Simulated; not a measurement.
One reagent, a row of partners

Four-centre ligand exchange: CH₄ meets different compounds of B. Each row is one chosen step, not always the lowest open to these reactants.

Gas-phase electronic energies, without zero-point energy, by CCSD(T) at an estimated basis limit (MP2 extrapolated from triple and quadruple zeta, plus CCSD(T) − MP2 in triple zeta); the program, def2-TZVPP and QZVPP, frozen cores, on PBE0-D4/def2-TZVP structures. Extrapolation: Hartree–Fock as exp(−7.88 √X), correlation as X^−2.97. All energies, in kJ/mol, count from the separated reactants, without counterpoise correction; the start and end structures are the complexes reached by relaxing down from the saddle, and deeper ones may exist. Brackets give SMILES, or, where every atom is bracketed, only which atoms are joined. Steps whose reference was doubtful or whose search ended elsewhere are left out.

| reactants | products | broken | formed | start structure | saddle | end structure |
| --- | --- | --- | --- | --- | --- | --- |
| BH₃S ([BH2][SH]) + CH₄ | CH₅B ([BH2][CH3]) + H₂S, still joined by a dative B–S bond | B–S, C–H | B–C, H–S | -3.9 | 166.1 | 63.2 |
| BHCl₂O ([OH][B]([Cl])[Cl]) + CH₄ | CH₃BCl₂ ([CH3][B]([Cl])[Cl]) + H₂O, still joined by a dative B–O bond | B–O, C–H | B–C, H–O | -5.8 | 235.6 | 84.5 |
| BH₃O ([BH2][OH]) + CH₄ | CH₅B ([BH2][CH3]) + H₂O, still joined by a dative B–O bond | B–O, C–H | B–C, H–O | -3.8 | 218.2 | 99.2 |
| BCl₂F ([F][B]([Cl])[Cl]) + CH₄ | CH₃BCl₂ ([CH3][B]([Cl])[Cl]) + HF | B–F, C–H | B–C, F–H | -6.0 | ? | 105.0 |

**Question.** What is the height of the saddle for BCl₂F ([F][B]([Cl])[Cl]) + CH₄? (Judge from chemistry; the value comes from the calculation.)

**Answer.** By the calculation: 244.8 kJ/mol relative to the separated reactants, the highest of the series; above its start structure the barrier is 244.8 − (-6.0) ≈ 250.7 kJ/mol.

T1 diagnostic: at most 0.015.

For scale, one of the runs: CCSD(T)/def2-TZVPP, 247 basis functions, launched by `dft run in.yaml --threads 4 --pin off --events-out ev --progress --plain --max-ram 9574MiB`. Time: 3.2 min of wall clock on 4 CPU threads of an Intel Xeon; the host was shared. Peak host memory: 5.1 GiB.
